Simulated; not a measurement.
Nudged elastic band run: H$_{3}$OSb

Input:

```yaml
crystal:
  periodic: [false, false, false]
  atoms:
    - { symbol: O, position_ang: [0.37761, -0.796007, 0.871612] }
    - { symbol: Sb, position_ang: [0.02279, 0.159289, -0.858041] }
    - { symbol: H, position_ang: [0.893234, -1.594491, 0.666347] }
    - { symbol: H, position_ang: [-1.650585, 0.436651, -0.506241] }
    - { symbol: H, position_ang: [0.406951, 1.720959, -0.215076] }
basis:
  gaussian: { orbitals: def2-TZVP }
hamiltonian:
  xc: pbe
neb:
  order_check: false
  images: 7
  f_tol: 0.05
  max_iterations: 60
  initial_path: idpp
  final_atoms:
    - { symbol: O, position_ang: [0.42325748, -0.89805627, 0.98563068] }
    - { symbol: Sb, position_ang: [-0.52981057, 0.76150794, 0.40195776] }
    - { symbol: H, position_ang: [0.80944149, -1.35655999, 0.21966096] }
    - { symbol: H, position_ang: [-1.35251828, 0.0693476, -0.96740804] }
    - { symbol: H, position_ang: [0.69962988, 1.35016172, -0.68124036] }
```

Command:

```bash
$ dft run input.yaml --threads 2 --pin off --max-ram 3072MiB --backend cpu --events-out ev --progress --plain --runs-dir out
```

Output, in part (warnings, iteration lines, the closing report on the highest movable image, with atoms numbered from 0):

```
NEB end point (image 0): max|allowed force component| = 5.164e-3 eV/Å (the criterion of neb.relax_end_points is 1.000e-2)
NEB end point (image 8): max|allowed force component| = 5.516e-3 eV/Å (the criterion of neb.relax_end_points is 1.000e-2)
NEB iter   1: max|band force component| = 1.679e0 eV/Å  barrier→ = 2.6797 eV  barrier← = 2.7051 eV  Δτ_max = 0.1440 Å  (272 SCF iters)
NEB iter   2: max|band force component| = 5.833e-1 eV/Å  barrier→ = 2.5822 eV  barrier← = 2.6076 eV  Δτ_max = 0.0495 Å  (221 SCF iters)
NEB iter   3: max|band force component| = 8.147e-1 eV/Å  barrier→ = 2.5735 eV  barrier← = 2.5989 eV  CI = image 4  Δτ_max = 0.0244 Å  (216 SCF iters)
NEB iter   4: max|band force component| = 1.538e-1 eV/Å  barrier→ = 2.5890 eV  barrier← = 2.6144 eV  CI = image 4  Δτ_max = 0.0071 Å  (217 SCF iters)
NEB iter   5: max|band force component| = 3.765e-2 eV/Å  barrier→ = 2.5887 eV  barrier← = 2.6141 eV  CI = image 4  Δτ_max = 0.0000 Å  (590 SCF iters)
Total energy: -8629.34849372 eV, -317.1227079616 hartree
Atom 0 at     0.645896    -1.161332     0.560400 Å, force    -0.002450     0.011761    -0.033192 eV/Å
Atom 1 at    -0.306544     0.489274     0.007443 Å, force     0.011690    -0.016447    -0.010402 eV/Å
Atom 2 at     0.998706    -1.542768    -0.263401 Å, force    -0.003373    -0.001294     0.028487 eV/Å
Atom 3 at    -1.912627     0.279447    -0.349249 Å, force    -0.006498     0.000771     0.007001 eV/Å
Atom 4 at     0.624569     1.861780     0.003408 Å, force     0.000631     0.005209     0.008107 eV/Å
Dipole moment:    -0.020171     0.101215    -0.308021 e Å
```

The forces met the threshold. A vibrational analysis at the climbing image gives one clearly imaginary mode, 1277i cm⁻¹: a first-order saddle point.

Final band (atoms are numbered from 1 in the order of the input):

| image | path coordinate (Å) | energy (eV) | height of Sb2 over the plane of its neighbours (Å) |
| --- | --- | --- | --- |
| 0 | 0.00 | 0.00 | 1.00 |
| 1 | 0.28 | 0.16 | 0.85 |
| 2 | 0.55 | 0.68 | 0.62 |
| 3 | 0.83 | 1.75 | 0.33 |
| 4 | 1.11 | 2.59 | 0.01 |
| 5 | 1.40 | 1.63 | -0.33 |
| 6 | 1.70 | 0.52 | -0.64 |
| 7 | 1.99 | 0.08 | -0.85 |
| 8 | 2.28 | -0.03 | -0.97 |

The run took 38 s on 2 threads of Arm Neoverse V2, with other jobs on the host, peak memory 0.14 GiB.
